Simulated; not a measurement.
A set of 12 reactions (group exchange), with CCSD(T)/CBS values in kJ/mol:

```tsv
reaction	ΔE
`CC(Br)[TeH]` + `[NH2][AlH][SiH2]O` → `[NH2][AlH][SiH2][TeH]` + `CC(O)Br`	25.2
`C=C(C)[SiH2][AlH2]` + SiH₄ → `C=C(C)[SiH2][SiH3]` + `[AlH3]`	2.6
`C[B](C)[GaH2]` + SiH₄ → `C[B]([SiH3])[GaH2]` + CH₄	9.8
`C[SiH](O)[SeH]` + CH₄ → `C[SeH]` + `C[SiH2]O`	135.1
`COCN[SiH3]` + SiH₄ → `[SiH3]CN[SiH3]` + CH₃OH	-26.2
`C[SiH](O)[SeH]` + `C=CC=[Se]` → `C=CC(=[Se])[SeH]` + `C[SiH2]O`	97.0
`[AlH2][O][SiH2][SiH3]` + `[SnH4]` → `[SiH3][SiH2][SnH3]` + `[OH][AlH2]`	59.3
`[AlH2][O]C[SiH2]S` + `CC[SiH2]F` → `CC[SiH](F)[AlH2]` + `OC[SiH2]S`	154.4
`CC(F)(F)[SiH3]` + SiH₄ → `FC(F)([SiH3])[SiH3]` + CH₄	10.2
`[OH][GeH]([Cl])[Br]` + `CCl` → `[OH][GeH]([Cl])[CH2]Cl` + HBr	95.2
`C=C(N)OCF` + GeH₄ → `C=[C](N)[GeH3]` + `OCF`	-39.5
`CN(C)N[Si](C)(C)C` + CH₄ → `C[Si](C)(C)C` + `CN(C)N`	63.5
```

Calculated with an electronic-structure code (gas phase, PBE0-D4/def2-TZVP geometries, no zero-point term in ΔE). CBS: MP2 limit from def2 TZ/QZ plus the TZ coupled-cluster correction, frozen cores. This one scheme is used for every species. DFT in def2-TZVPP. B3LYP here is the variant with VWN-RPA as its local correlation; programs differ in this. def2 core potentials past Kr. For Br, Ga, Ge, Se, Sn, Te outer-core shells are correlated without core-valence functions, which leaves a few kJ/mol of doubt a bond. Scalar relativity is left out up to krypton. One conformer a species, not always the lowest.

Question: Give the mean, mean absolute and largest difference (level minus CCSD(T)/CBS, kJ/mol) for: r2SCAN-D4, PBE0-D4, B2PLYP, PBE, r2SCAN, PBE0, B3LYP, HF/def2-TZVPP, CCSD(T)/def2-TZVPP, MP2/def2-QZVPP, SCS-MP2/def2-QZVPP, HF/CBS(def2), MP2/CBS(def2), CCSD/CBS(def2). (Best estimate.)

Answer: the program gave:
```
             level  mean  mean absolute  largest
         r2SCAN-D4  -0.1            5.6    -20.9
           PBE0-D4  -3.4            6.6    -23.7
            B2PLYP   1.9            4.9     10.7
               PBE  -6.5            9.8    -25.8
            r2SCAN  -0.3            5.8    -21.1
              PBE0  -3.7            7.1    -24.7
             B3LYP   0.7            6.2    -11.5
     HF/def2-TZVPP   9.1           13.0     37.0
CCSD(T)/def2-TZVPP   1.0            3.2      7.0
    MP2/def2-QZVPP   1.5            4.5     12.0
SCS-MP2/def2-QZVPP   2.7            5.0     11.7
      HF/CBS(def2)   9.5           13.1     39.4
     MP2/CBS(def2)   0.9            4.9     10.9
    CCSD/CBS(def2)   1.0            1.6      4.4
```

The largest T1 diagnostic in the set is 0.018, for `C=CC=[Se]` (customary mark 0.02).

CCSD(T)/CBS is a level of theory with its own doubt, and the functionals carry their triple-zeta basis error, so these figures describe this set and don't rank the functionals.

Wall times of runs on species here (2 to 24 atoms): PBE0-D4/def2-TZVPP single point (40 runs), 0.25 to 7 s each on 2 to 4 threads, plus one NVIDIA H100 GPU for 2 of the runs; CCSD(T)/def2-QZVPP single point (12 runs), 3.9 to 87 s each on 2 threads, plus one NVIDIA H100 GPU for 4 of the runs; PBE0-D4/def2-TZVP relaxation (40 runs), 0.85 s to 1.9 min each on 2 to 4 threads, plus one NVIDIA H100 GPU for 4 of the runs; PBE0-D4/def2-TZVP vibrational analysis (34 runs), 1.7 s to 4.9 min each on 2 to 4 threads, plus one NVIDIA H100 GPU for one of the runs. They ran on various AMD EPYC, Arm Neoverse and Intel Xeon processors (where recorded). Some hosts and some GPUs were shared, and the program was a development build.
